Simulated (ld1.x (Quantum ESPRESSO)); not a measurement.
protactinium PAW: all-electron and pseudo phase curves

```json
{"Element": "protactinium (Pa)", "Generator": "ld1.x (Quantum ESPRESSO) 7.5", "Type": "PAW", "Functional": "revPBE", "Relativity": "scalar-relativistic", "Frozen core": "[Xe] 4f14 5d10", "Valence charge": "13", "Reference configuration": "5f2 6s2 6p6 6d1 7s2 7p0", "Partial waves": "6s (bound): rcut 1.90, rcutus 2.05 bohr; 7s (bound): rcut 1.90, rcutus 2.05 bohr; 6p (bound): rcut 2.40, rcutus 3.00 bohr; 7p (bound, empty): rcut 2.40, rcutus 3.00 bohr; 6d (bound): rcut 3.90, rcutus 4.35 bohr; 6d channel at 0.6 Ry: rcut 3.90, rcutus 4.35 bohr; 5f (bound): rcut 1.40, rcutus 1.75 bohr; 5f channel at 0.15 Ry: rcut 1.40, rcutus 1.75 bohr", "Local potential": "all-electron potential smoothed inside 4.00 bohr (lloc = -1)", "Core correction": "Bessel-smoothed model core inside 1.35 bohr", "Augmentation charge": "PSQ, radius 1.20 bohr"}
```

The phase is arctan(r·u′/u) with u = r·R(r), unwrapped; energies in Ry, scanned from -5 to 5 Ry. A pole is an energy at which the radial function vanishes at the test radius. The pseudo phase is shifted by a multiple of π to meet the all-electron one at the reference energy, and phase errors are pseudo minus all-electron; the curves can meet again beyond the range given. Levels narrower than the energy grid can be missing from the lists of poles.

**Question.** For each channel, where are the poles, and over which energies does the pseudopotential scatter like the atom?

**Answer.**

```csv
channel,radius (bohr),reference energy (Ry),"poles, all-electron","poles, pseudo",unbroken range about the reference energy with phases within 0.05 rad,phase error 1 Ry above the reference energy (rad)
s,4.69,-0.30,"0.12, 2.84","0.12, 2.79",below 3.9,+0.000
p,4.69,-0.08,"-1.64, 0.82, 3.83","-1.64, 0.82, 3.82",below 2.1,+0.001
d,4.69,-0.17,"-0.01, 2.02","-0.01, 1.85",below 2.1,-0.014
f,4.69,-0.17,"-0.15, 1.47, 3.96","-0.15, 1.49, 4.36",below 2.2,+0.003
```

Phases in the s channel:

```json
{"E (Ry)": "-5.00", "all-electron": "1.471", "pseudo": "1.471"}
{"E (Ry)": "-4.74", "all-electron": "1.468", "pseudo": "1.468"}
{"E (Ry)": "-4.48", "all-electron": "1.465", "pseudo": "1.465"}
{"E (Ry)": "-4.22", "all-electron": "1.461", "pseudo": "1.461"}
{"E (Ry)": "-3.96", "all-electron": "1.457", "pseudo": "1.457"}
{"E (Ry)": "-3.70", "all-electron": "1.453", "pseudo": "1.453"}
{"E (Ry)": "-3.44", "all-electron": "1.447", "pseudo": "1.447"}
{"E (Ry)": "-3.18", "all-electron": "1.443", "pseudo": "1.443"}
{"E (Ry)": "-2.92", "all-electron": "1.436", "pseudo": "1.436"}
{"E (Ry)": "-2.66", "all-electron": "1.428", "pseudo": "1.428"}
{"E (Ry)": "-2.40", "all-electron": "1.419", "pseudo": "1.419"}
{"E (Ry)": "-2.14", "all-electron": "1.407", "pseudo": "1.407"}
{"E (Ry)": "-1.88", "all-electron": "1.392", "pseudo": "1.392"}
{"E (Ry)": "-1.62", "all-electron": "1.373", "pseudo": "1.373"}
{"E (Ry)": "-1.36", "all-electron": "1.344", "pseudo": "1.344"}
{"E (Ry)": "-1.10", "all-electron": "1.299", "pseudo": "1.299"}
{"E (Ry)": "-0.84", "all-electron": "1.208", "pseudo": "1.208"}
{"E (Ry)": "-0.58", "all-electron": "0.918", "pseudo": "0.918"}
{"E (Ry)": "-0.32", "all-electron": "-0.792", "pseudo": "-0.792"}
{"E (Ry)": "-0.06", "all-electron": "-1.452", "pseudo": "-1.452"}
{"E (Ry)": "0.20", "all-electron": "-1.605", "pseudo": "-1.604"}
{"E (Ry)": "0.46", "all-electron": "-1.696", "pseudo": "-1.696"}
{"E (Ry)": "0.72", "all-electron": "-1.795", "pseudo": "-1.795"}
{"E (Ry)": "0.98", "all-electron": "-1.982", "pseudo": "-1.982"}
{"E (Ry)": "1.24", "all-electron": "-2.684", "pseudo": "-2.695"}
{"E (Ry)": "1.50", "all-electron": "-4.101", "pseudo": "-4.112"}
{"E (Ry)": "1.76", "all-electron": "-4.455", "pseudo": "-4.460"}
{"E (Ry)": "2.02", "all-electron": "-4.574", "pseudo": "-4.578"}
{"E (Ry)": "2.28", "all-electron": "-4.636", "pseudo": "-4.640"}
{"E (Ry)": "2.54", "all-electron": "-4.677", "pseudo": "-4.682"}
{"E (Ry)": "2.80", "all-electron": "-4.708", "pseudo": "-4.714"}
{"E (Ry)": "3.06", "all-electron": "-4.736", "pseudo": "-4.744"}
{"E (Ry)": "3.32", "all-electron": "-4.763", "pseudo": "-4.774"}
{"E (Ry)": "3.58", "all-electron": "-4.794", "pseudo": "-4.813"}
{"E (Ry)": "3.84", "all-electron": "-4.834", "pseudo": "-4.872"}
{"E (Ry)": "4.10", "all-electron": "-4.898", "pseudo": "-4.998"}
{"E (Ry)": "4.36", "all-electron": "-5.035", "pseudo": "-5.551"}
{"E (Ry)": "4.62", "all-electron": "-5.579", "pseudo": "-7.305"}
{"E (Ry)": "4.88", "all-electron": "-7.194", "pseudo": "-7.636"}
```

The calculation behind this took 2.6 s of wall time on one thread (processor not recorded).
